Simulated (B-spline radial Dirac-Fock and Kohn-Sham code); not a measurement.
**Run log: Th**

ΔSCF core binding energies without Breit or QED terms, calculated with a radial B-spline solver. Keys: rel is the Hamiltonian (dirac, or spin-free x2c and nr, where L3 and M5 stand for the whole 2p and 3d shells), method is hf or an exchange,correlation pair (spin-unpolarised, also for the hole states), nuc the nuclear model, radius_factor scales its radius, rmax is the box in bohr, h the logarithmic mesh step, order the B-spline order, points the quadrature points per cell, c_factor scales the speed of light, and damp, ndamp, maxit and tol steer the iteration. The run stops when the commutator error falls below 10·tol·max(1, Z/10), or the numerical noise floor, and the energy has settled to about 1e-8 Ha; the virial ratio is −V/T.

Input (task.json):

```json
{"items": [{"Z": 90, "q": 0, "cfg": [[1, 0, 2], [2, 0, 2], [2, 1, 6], [3, 0, 2], [3, 1, 6], [3, 2, 10], [4, 0, 2], [4, 1, 6], [4, 2, 10], [4, 3, 14], [5, 0, 2], [5, 1, 6], [5, 2, 10], [6, 0, 2], [6, 1, 6], [6, 2, 2], [7, 0, 2]], "A": 232, "rrms": 5.7848, "do": "settings", "holes": ["K", "L3", "M5"],
  "settings": [{"rel": "dirac", "method": "hf", "nuc": "fermi", "radius_factor": 1.0, "rmax": 45.0, "h": 0.5, "order": 8, "points": 10, "c_factor": 1.0, "maxit": 60, "damp": 0.5, "ndamp": 3, "tol": 1e-08}]}]}
```

Command: `python xray2_run.py task.json out`

Ground-state iterations:

```
iter   energy (Ha)        error
   1   -26506.59279733  4.80e+00
   2   -26508.80320828  2.21e-01
   3   -26509.06706284  9.09e-02
   4   -26509.10376246  3.85e-02
   5   -26509.10901332  8.01e-03
   6   -26509.10980009  2.07e-03
   7   -26509.10986233  5.72e-04
   8   -26509.10987211  2.98e-04
   9   -26509.10987448  3.65e-05
  10   -26509.10987457  1.01e-05
  11   -26509.10987457  1.54e-06
  12   -26509.10987457  1.75e-07
```

The ground state converged in 12 iterations, with total energy -26509.10987 Ha, virial ratio 1.82736 and highest orbital energy -5.69 eV. ΔSCF binding energies: K (1s) 110335.2 eV, L3 (2p3/2) 16365.5 eV, M5 (3d5/2) 3350.7 eV.
